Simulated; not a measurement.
A nudged elastic band was laid between two geometries of ClF₃H₄HfSi (10 atoms, charge 0, multiplicity 1).

Method: RKS PBE-D4/def2-SVP.

* movable images: 5
* climbing image: yes
* spring: 5.0 eV/Å²
* optimiser: quadratic models (default)
* start path: through a guess of the saddle point
* force threshold: 0.03 eV/Å
* iteration limit: 60
* end points: relaxed

Initial state:

```xyz
10
Properties=species:S:1:pos:R:3
Hf -0.186 -0.223 0.054
F -0.439 -0.727 1.885
F 1.653 -0.168 -0.483
Cl -1.473 1.647 -0.635
F -0.899 -1.699 -0.921
Si 1.310 2.875 1.302
H 2.563 3.006 2.116
H 1.596 3.069 -0.155
H 0.244 3.812 1.783
H 0.804 1.464 1.528
```

Final state:

```xyz
10
Properties=species:S:1:pos:R:3
Hf -0.063 0.317 -0.214
F 1.158 -0.148 1.701
F 1.336 -0.661 -1.079
Cl -1.143 1.486 -1.944
F -1.466 -0.590 0.719
Si 0.787 2.662 1.010
H 1.581 2.136 2.255
H 1.827 3.523 0.342
H -0.230 3.557 1.672
H 1.385 0.775 2.011
```

Problem. Which bonds break or form, and what moves?

Solution. Bonds broken: Si6–H10. Bonds formed: Hf1–Si6, F2–H10.

Problem. Give the energies along the band, and the barrier.

Solution. The forces met the threshold. The highest image is number 5 of 0 to 6, 1.94 eV above the first end and 0.15 eV above the last; the last end lies 1.78 eV above the first. Neighbouring images differ by up to 1.3 eV, so the band resolves the path poorly. A vibrational analysis at the climbing image gives one clearly imaginary mode, 247i cm⁻¹: a first-order saddle point. The orbitals stay closed-shell, which can raise the energy where a bond breaks towards radicals; this wasn't checked here.

| image | path coordinate (Å) | energy (eV) | Si6–H10 (Å) | Hf1–Si6 (Å) | F2–H10 (Å) |
| --- | --- | --- | --- | --- | --- |
| 0 | 0.00 | 0.00 | 1.52 | 3.66 | 2.54 |
| 1 | 1.05 | 0.00 | 1.51 | 3.74 | 2.63 |
| 2 | 2.10 | 0.07 | 1.52 | 3.79 | 2.47 |
| 3 | 3.15 | 0.24 | 1.51 | 3.70 | 2.23 |
| 4 | 4.19 | 0.62 | 1.53 | 3.27 | 1.90 |
| 5 | 5.24 | 1.94 | 2.01 | 2.88 | 1.06 |
| 6 | 6.20 | 1.78 | 2.22 | 2.78 | 1.00 |

Problem. What is the geometry of the highest image?

Solution. 
```xyz
10
Properties=species:S:1:pos:R:3
Hf 0.030 0.252 -0.138
F 1.150 -0.330 1.706
F 1.328 -0.692 -1.171
Cl -0.927 1.768 -1.664
F -1.468 -0.717 0.543
Si 0.877 2.642 1.222
H 1.669 2.638 2.517
H 1.724 3.362 0.209
H -0.390 3.406 1.496
H 1.179 0.727 1.754
```

Time of the run: 3.5 min on 4 threads of Arm Neoverse V2, on a shared host, peak memory 0.2 GiB.
